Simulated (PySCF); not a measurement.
Computed with M06-2X/def2-TZVP // B3LYP-D3(BJ)/def2-SVP run with PySCF 2.14.0. Isolated molecules, 0 K electronic values unless said otherwise. One relaxed conformer stands for a flexible species; it need not be the lowest. Excitations are Tamm–Dancoff values on a coarser integration grid. The basis has no diffuse functions, so Rydberg states are missing or too high.

Reference species (SMILES): `c1oc(B)cc1F` (neutral, multiplicity 1).

| Property | Result |
|---|---|
| brightest of the four lowest singlets (TDA) | 5.09 eV |
| LUMO | -1.37 eV |
| HOMO | -8.36 eV |

Changed species: `c1oc(c(B)c1)F`.

Problem. What does the change do to the brightest of the four lowest singlets (TDA), LUMO and HOMO?

Solution. the brightest of the four lowest singlets (TDA) rises by 1.44 eV, to 6.53 eV; the LUMO goes up by 0.53 eV, to -0.84 eV; the HOMO rises by 0.15 eV, to -8.21 eV.
